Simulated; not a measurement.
Values are calculated unless marked as measured or tabulated.
Lr+, configuration [Rn] 5f14 7s2. Code: a radial shooting solver on a logarithmic mesh with Libxc functionals. Model: Dirac Kohn-Sham, PBE, spin-unpolarised, spherical densities, finite nucleus; Fermi nuclear charge, rms radius 5.9 fm (estimated from 0.836 A^(1/3) + 0.57 fm).

Radial electron density D(r) = 4 pi r^2 rho(r):

```
   r/bohr * D(r) (the largest magnitude, 205, reaches the edge; | marks zero)
0.0005732 |     *
0.0006673 |      *
0.0007831 |        *
 0.000919 |          *
 0.001078 |            *
 0.001255 |              *
 0.001473 |                 *
 0.001729 |                    *
 0.002029 |                       *
 0.002362 |                           *
 0.002772 |                               *
 0.003253 |                                  *
 0.003787 |                                      *
 0.004444 |                                         *
 0.005215 |                                           *
  0.00612 |                                             *
 0.007124 |                                             *
  0.00836 |                                             *
 0.009811 |                                           *
  0.01151 |                                         *
   0.0134 |                                       *
  0.01573 |                                       *
  0.01846 |                                        *
  0.02166 |                                           *
  0.02522 |                                                *
  0.02959 |                                                    *
  0.03473 |                                                      *
  0.04043 |                                                     *
  0.04744 |                                                 *
  0.05567 |                                             *
  0.06533 |                                            *
  0.07606 |                                               *
  0.08925 |                                                    *
   0.1047 |                                                      *
   0.1229 |                                                 *
   0.1431 |                                         *
   0.1679 |                                    *
   0.1971 |                                     *
   0.2294 |                                        *
   0.2692 |                                       *
   0.3159 |                               *
   0.3707 |                     *
   0.4316 |               *
   0.5065 |              *
   0.5944 |              *
   0.6975 |            *
    0.812 |          *
   0.9529 |       *
    1.118 |     *
    1.312 |   *
    1.528 |  *
    1.793 | *
    2.104 |*
    2.449 |*
    2.874 *
    3.373 *
    3.958 *
    4.608 *
    5.407 *
    6.345 *
    7.446 *
    8.669 *
```

D(r) has 5 maxima, at r = 0.00696, 0.0356, 0.101, 0.243, 0.549 bohr, and minima at 0.0154, 0.0623, 0.175, 0.502 bohr, inside which lie 2.16, 10.72, 30.23, 64.17 electrons.

Cost: the run behind this took 0.19 s of wall time on one thread (processor not recorded).
